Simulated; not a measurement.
Q: Calculated with a radial shooting solver on a logarithmic mesh with Libxc functionals: Dirac Kohn-Sham, LDA (Slater exchange, Perdew-Wang correlation), spin-unpolarised, spherical densities, point nucleus; open shells are shared between the two j in proportion to 2j + 1. Each species is in its NIST ground configuration. Rank Xe2+, Kr2+, Ar2+, Ne2+, Rn2+ by mean radius of the outermost orbital (bohr), largest first.

A: Rn2+ 2.31, Xe2+ 2.11, Kr2+ 1.75, Ar2+ 1.47, Ne2+ 0.833.

Timing: 10 timed runs behind this took 0.06 to 0.25 s of wall time each (median 0.15 s), on one thread (processor not recorded).
